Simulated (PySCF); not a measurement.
Two-photon absorption: `InChI=1S/C7H7F/c8-7-4-5-1-2-6(7)3-5/h1-2,4-6H,3H2/t5-,6+/m1/s1`

Geometry (Å), atoms numbered from 1 in this order:
```xyz
15

F     2.528    0.134   -0.859
C     1.271   -0.104   -0.521
C     0.447   -1.054   -0.964
C    -0.897   -0.746   -0.289
C    -1.403    0.601   -0.833
C    -0.554    1.541   -0.407
C     0.520    0.822    0.427
C    -0.379   -0.252    1.085
H     0.636   -1.823   -1.710
H    -1.623   -1.568   -0.289
H    -2.267    0.727   -1.487
H    -0.556    2.608   -0.630
H     1.153    1.448    1.068
H     0.187   -1.020    1.633
H    -1.166    0.180    1.720
```

Computed, not measured: PySCF 2.14.0, TDDFT CAM-B3LYP/aug-cc-pVDZ excited states, vertical, gas phase. Geometry: PBE0-D3(BJ)/def2-SVP.

(1) Give the one- and two-photon strengths of the lowest singlets.

Results:

(1) δ for parallel linear polarisation; σ at the peak of a Lorentzian of half width 0.1 eV, single beam; Ω is circular over linear.
| state | E (eV) | f | photon λ (nm) | δ (au) | σ (GM) | Ω | main |
| --- | --- | --- | --- | --- | --- | --- | --- |
| S1 | 5.14 | 0.000 | 483 | 5.21 | 0.05 | 0.06 | HOMO→LUMO+1 0.64, HOMO→LUMO+2 0.16 |
| S2 | 5.85 | 0.013 | 424 | 21.2 | 0.27 | 1.49 | HOMO→LUMO 0.83 |
| S3 | 6.06 | 0.025 | 409 | 9.64 | 0.13 | 1.48 | HOMO−1→LUMO+1 0.54, HOMO−1→LUMO+2 0.12 |
| S4 | 6.28 | 0.015 | 395 | 189 | 2.74 | 0.64 | HOMO→LUMO+3 0.43, HOMO→LUMO+4 0.25 |
| S5 | 6.33 | 0.007 | 392 | 72.5 | 1.06 | 1.17 | HOMO→LUMO+2 0.63, HOMO→LUMO+1 0.14 |
| S6 | 6.47 | 0.012 | 383 | 11.2 | 0.17 | 1.43 | HOMO→LUMO+4 0.42, HOMO→LUMO+3 0.28 |

Among these, the strongest one-photon state is S3, the strongest two-photon state S4, with a dipole change of 1.2 D (relaxed, norm of the difference vector).

Cost: the PySCF run behind this (15 atoms in its input) needed 61 s of wall time on one thread of Arm Neoverse V2. The host was shared with other jobs.
